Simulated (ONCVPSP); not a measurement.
# Plane-wave convergence, ONCV potential for Fr (Z = 87)

ONCVPSP 4.0.1 input, shortened (lines: element, Z, core and valence counts, functional; n l f; lmax; l rc ep ncon nbas qcut; lloc lpopt rc5 dvloc0; l nproj debl; icmod fcfact rcfact), PBE, scalar-relativistic:

```
  Fr 87.00   13    2        4      upf
    1    0    2.00
    2    0    2.00
    2    1    6.00
    3    0    2.00
    3    1    6.00
    3    2   10.00
    4    0    2.00
    4    1    6.00
    4    2   10.00
    4    3   14.00
    5    0    2.00
    5    1    6.00
    5    2   10.00
    6    0    2.00
    6    1    6.00
    2
    0    2.80    0.00    3    6    5.00
    1    2.80    0.00    5   10    4.50
    2    2.30    0.02    5    8    3.70
    4    3    1.70    3.00
    0    1    1.40
    1    1    3.30
    2    3    1.30
    3    3.75    1.70
```

In the d channel the program set the typed energies aside and used 0.050, 1.350, 2.650 Ha.

Question: For each optimised wave give the share of its norm inside rc, the residual kinetic energy above qcut (Ha) and the cutoffs (Ha) for errors of 10, 1, 0.1 and 0.01 mHa per electron.

Answer:

| wave | norm inside rc | residual KE | 10 mHa | 1 mHa | 0.1 mHa | 0.01 mHa |
| --- | --- | --- | --- | --- | --- | --- |
| 6s | 0.950 | 1.2e-07 | 5.4 | 7.5 | 9.1 | 10.5 |
| 6p | 0.795 | 1.7e-05 | 3.0 | 7.0 | 8.8 | 13.8 |
| d projector 1 | 0.065 | 1.3e-03 | 1.8 | 9.1 | 37.5 | 43.6 |
| d projector 2 | 0.261 | 1.0e-01 | 28.1 | 51.4 | 57.8 | 65.0 |
| d projector 3 | 0.139 | 1.2e-01 | 26.6 | 48.6 | 70.5 | 77.5 |

The occupied waves need 7.5 Ha and 9.1 Ha for 1 and 0.1 mHa. The cutoffs count occupied waves only; projector 2 of the d channel, the hardest unoccupied one, needs 51 Ha at the loose tolerance. Note: ghosts flagged at negative energy: d at -59.1 eV (a further GHOST(-) flag falls on a real empty level of the atom); GHOST(+) flagged for d at 511.4 eV. A true bound ghost makes a file unfit for plane-wave use. Its largest configuration-test error is +452 meV.

Timing: the ONCVPSP run behind this took 3.8 s of wall time on one thread (processor not recorded).
